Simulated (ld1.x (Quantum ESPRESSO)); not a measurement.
# Pseudopotential generation for Ge: ultrasoft, BP86, scalar-relativistic.

Ge, ultrasoft, made with ld1.x (Quantum ESPRESSO) 7.5 (BP86, scalar-relativistic). Core [Ar], reference 3d10 4s2 4p1.75 (charge +0.25). Waves: 4s (bound): rcut 1.25, rcutus 1.60 bohr; 4s channel at -0.25 Ry: rcut 1.25, rcutus 1.60 bohr; 4p (bound): rcut 1.90, rcutus 2.00 bohr; 4p channel at 1.7 Ry: rcut 1.90, rcutus 2.00 bohr; 3d (bound): rcut 1.00, rcutus 1.15 bohr; 3d channel at -0.3 Ry: rcut 1.00, rcutus 1.15 bohr; 4f channel at 0.15 Ry: rcut 1.90, rcutus 2.10 bohr; 4f channel at 0.85 Ry: rcut 1.90, rcutus 2.10 bohr. Local part: all-electron potential smoothed inside 1.25 bohr (lloc = -1). Core correction: Bessel-smoothed model core, default radius (core density twice the valence density). Augmentation charge: PSQ, radius 0.90 bohr.

All-electron outer shells of the reference configuration (BP86, scalar-relativistic, ld1.x):

```json
{"shell": "3s", "level (eV)": "-170.62", "outermost node (bohr)": "0.26", "outermost maximum (bohr)": "0.54"}
{"shell": "3p", "level (eV)": "-117.76", "outermost node (bohr)": "0.23", "outermost maximum (bohr)": "0.54"}
{"shell": "3d", "level (eV)": "-31.48", "outermost node (bohr)": "–", "outermost maximum (bohr)": "0.50"}
{"shell": "4s", "level (eV)": "-13.77", "outermost node (bohr)": "0.77", "outermost maximum (bohr)": "1.73"}
{"shell": "4p", "level (eV)": "-5.73", "outermost node (bohr)": "0.82", "outermost maximum (bohr)": "2.19"}
```

Does the generator finish with these settings?

Yes, a potential is produced and its reference levels are reproduced.

What does a ghost test show?

Ghost state, extra bound levels that the all-electron valence spectrum of the same l lacks: s at -10.7 eV (f not tested). A true bound ghost makes a file unfit for plane-wave use.

Is the overlap operator S = 1 + Σ q|β⟩⟨β| positive definite (Bessel basis up to 400 Ry)?

No: its lowest eigenvalue is -8.778, in the f channel, so the generalised eigenproblem breaks down once the basis is large enough.

Tests: 3d10 4s2 4p2; 3d10 4s2 4p1; 3d10 4s2 4p0; 3d10 4s2 4p2.3; 3d9 4s2 4p3; 3d10 4s0 4p0; 3d10 4s0 4p4. Which has the largest error in its energy relative to the reference configuration, and how large is it?

3d9 4s2 4p3, with -177 meV (all-electron minus pseudo) on +28.41 eV.

Its overlap operator is not positive definite in a basis up to 400 Ry (lowest eigenvalue f -8.78), so the file is unfit for use: the generalised eigenproblem breaks down once the basis is large enough, and its test numbers describe a broken file.

Run time: the run behind this took 2.4 s of wall time on one thread (processor not recorded).
